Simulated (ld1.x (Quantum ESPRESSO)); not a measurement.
## chromium (Cr) TM: all-electron and pseudo phase curves

Cr, norm-conserving Troullier–Martins (Kleinman–Bylander form), made with ld1.x (Quantum ESPRESSO) 7.5 (PBE, scalar-relativistic). Core [Ar], reference 3d3 4s0 4p0 (charge +3). Waves: 4s (bound, empty): rc 2.20 bohr; 4p (bound, empty): rc 1.85 bohr; 3d (bound): rc 1.20 bohr. Local part: all-electron potential smoothed inside 1.60 bohr (lloc = -2). Core correction: Bessel-smoothed model core inside 0.55 bohr.

The phase is arctan(r·u′/u) with u = r·R(r), unwrapped; energies in Ry, scanned from -5 to 5 Ry. A pole is an energy at which the radial function vanishes at the test radius. The pseudo phase is shifted by a multiple of π to meet the all-electron one at the reference energy, and phase errors are pseudo minus all-electron; the curves can meet again beyond the range given. Levels narrower than the energy grid can be missing from the lists of poles.

Question: For each channel, where are the poles, and over which energies does the pseudopotential scatter like the atom?

Answer:

```csv
channel,radius (bohr),reference energy (Ry),"poles, all-electron","poles, pseudo",unbroken range about the reference energy with phases within 0.05 rad,phase error 1 Ry above the reference energy (rad)
s,2.41,-2.13,0.37,"-1.29, 0.80",below -1.6,-2.778
p,2.41,-1.67,1.41,"0.01, 4.76",below -1.1,-0.086
d,2.41,-2.88,"-2.71, 2.99","-2.70, 3.49",below -0.7,+0.005
```

Note: ghost state, extra bound levels that the all-electron valence spectrum of the same l lacks: s at -17.2 eV. A true bound ghost makes a file unfit for plane-wave use.

Phases in the d channel:

| E (Ry) | all-electron | pseudo |
| --- | --- | --- |
| -5.00 | 1.329 | 1.330 |
| -4.48 | 1.301 | 1.301 |
| -3.96 | 1.253 | 1.254 |
| -3.44 | 1.131 | 1.133 |
| -2.92 | -0.961 | -0.961 |
| -2.40 | -1.744 | -1.742 |
| -1.88 | -1.871 | -1.866 |
| -1.36 | -1.995 | -1.983 |
| -0.84 | -2.207 | -2.172 |
| -0.32 | -2.720 | -2.597 |
| 0.20 | -3.696 | -3.493 |
| 0.72 | -4.249 | -4.144 |
| 1.24 | -4.467 | -4.406 |
| 1.76 | -4.577 | -4.533 |
| 2.28 | -4.647 | -4.609 |
| 2.80 | -4.697 | -4.661 |
| 3.32 | -4.738 | -4.701 |
| 3.84 | -4.777 | -4.735 |
| 4.36 | -4.816 | -4.766 |
| 4.88 | -4.862 | -4.797 |

Time and hardware: the calculation behind this took 2 s on one thread (processor not recorded).
